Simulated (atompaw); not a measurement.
# Building the PAW (atompaw) potential for Re (PBE, scalar-relativistic).

atompaw 4.2.0.5 was run on this input:

```
Re 75
GGA-PBE scalarrelativistic loggrid 2001 logderivrange -2 5 176
6 6 5 4 0 0
6 1 0
5 2 5
0 0 0
c
c
c
c
c
v
c
c
c
c
v
c
c
v
c
2
3.00 2.55 2.80 2.80
y
1.95
n
y
2.2
n
y
0.05
n
custom polynom vanderbiltortho gaussian
3 0.5 troulliermartins
3.00
2.10
3.00
3.00
3.00
3.00
PWSCFOUT
UPFDX 0.0125d0 UPFXMIN -7.d0 UPFZMESH 75.d0
END
```

Command:

```bash
atompaw < Re.input > Re.log
```

Resulting log (summary file):

```
[... start of the log left out ...]
   Valence                  :     -674.79422067021483

 PAW parameters:
       lmax =            2
         rc =    3.0181283919792654
        irc =         1522
   rc_shape =    2.5610603459679071
    rc_vloc =    2.8185254852898844
    rc_core =    2.8185254852898844
   Vloc: Norm-conserving Troullier-Martins with l= 3;e=   5.0000E-01
   Projector type: polynomial pseudization + Vanderbilt ortho.
   Gaussian compensation charge shape with gausstol =   1.0000E-04

 Number of basis functions     6
 No.   n  nodes  l      Energy         Cp coeff         Occ
  1    6    5    0   -0.4368380E+00  0.5792818E+01  0.2000000E+01
  2  999    6    0    0.1950000E+01  0.3264258E+01  0.0000000E+00
  3    6    4    1   -0.9691624E-01  0.1385412E+03  0.0000000E+00
  4  999    5    1    0.2200000E+01  0.1618588E-01  0.0000000E+00
  5    5    2    2   -0.3944622E+00 -0.3824008E+02  0.5000000E+01
  6  999    3    2    0.5000000E-01 -0.2432454E+01  0.0000000E+00

 Eigenvalues of overlap operator (in the basis of projectors):
    1       -1.95010944E-01
    2        9.43781271E-04
    3        3.98066243E-01
    4        3.36531283E+01
    5        3.28662873E+02
    6        3.38753156E+02

The overlap operator has at least one negative eigenvalue!
It might be not positive definite...
Program is stopping.
This probably means that your projectors are too similar
or that your PAW basis is incomplete.
Advice: try to change your input parameters (f.i. : reference energies).
```

The run stopped because the overlap operator built from these waves and projectors is not positive definite.

The run took about 13 s on one core of a shared server CPU.
